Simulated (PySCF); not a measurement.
Geometry (Å), atoms numbered from 1 in this order:
```xyz
17

Si    1.8446    0.9125    1.3719
C     1.7187   -0.8051    0.6146
Si    0.2173   -1.0742   -0.4979
Si   -1.7843   -0.4542    0.5752
Si   -2.2045    1.8426    0.3375
H     3.1599    1.1062    2.0566
H     1.6945    1.9633    0.3181
H     0.7530    1.0977    2.3773
H     1.6811   -1.5432    1.4342
H     2.6294   -1.0188    0.0293
H     0.3554   -0.2455   -1.7382
H     0.1322   -2.5103   -0.9155
H    -1.7319   -0.8290    2.0254
H    -2.9270   -1.1933   -0.0528
H    -2.1888    2.1880   -1.1182
H    -3.5453    2.1967    0.8986
H    -1.1620    2.6579    1.0311
```

Geometry: PBE0-D3(BJ)/def2-SVP; GIAO shifts from PySCF 2.14, gas phase, non-relativistic, averaged over equivalent atoms.

At WP04/pcSseg-1 (173 basis functions, 51 s wall time on 1 thread of an Intel Xeon, shared host):
```
      atoms  δ (ppm)
        Si3    -52.7
        Si1    -58.4
        Si5    -82.4
        Si4    -92.2
         C2    -12.8
    H11/H12     3.54
   H6/H7/H8     3.34
H15/H16/H17     3.15
    H13/H14     2.85
     H9/H10    -0.08
```

Shifts are taken against calculated references (same method and geometry level): TMS for 29Si (338.69 ppm) and 13C (172.44 ppm) and 1H (31.56 ppm).

Predict the values at PBE0/pcSseg-1 on the same geometry.

Answers


```json
{"atoms": "Si3", "δ at PBE0/pcSseg-1": "-64.8", "change": "-12.1"}
{"atoms": "Si1", "δ at PBE0/pcSseg-1": "-64.4", "change": "-6.0"}
{"atoms": "Si5", "δ at PBE0/pcSseg-1": "-99.7", "change": "-17.3"}
{"atoms": "Si4", "δ at PBE0/pcSseg-1": "-118.1", "change": "-25.9"}
{"atoms": "C2", "δ at PBE0/pcSseg-1": "-15.6", "change": "-2.8"}
{"atoms": "H11/H12", "δ at PBE0/pcSseg-1": "4.19", "change": "+0.65"}
{"atoms": "H6/H7/H8", "δ at PBE0/pcSseg-1": "3.96", "change": "+0.62"}
{"atoms": "H15/H16/H17", "δ at PBE0/pcSseg-1": "3.71", "change": "+0.56"}
{"atoms": "H13/H14", "δ at PBE0/pcSseg-1": "3.36", "change": "+0.51"}
{"atoms": "H9/H10", "δ at PBE0/pcSseg-1": "-0.05", "change": "+0.03"}
```

Shifts are taken against calculated references (same method and geometry level): TMS for 29Si (351.99 ppm), 13C (184.41 ppm), 1H (31.27 ppm).

The largest change is at Si4 (silicon bonded to 2 Si, 2 H). Cost: 173 basis functions, 61 s wall time on 1 thread of an Intel Xeon, shared host.
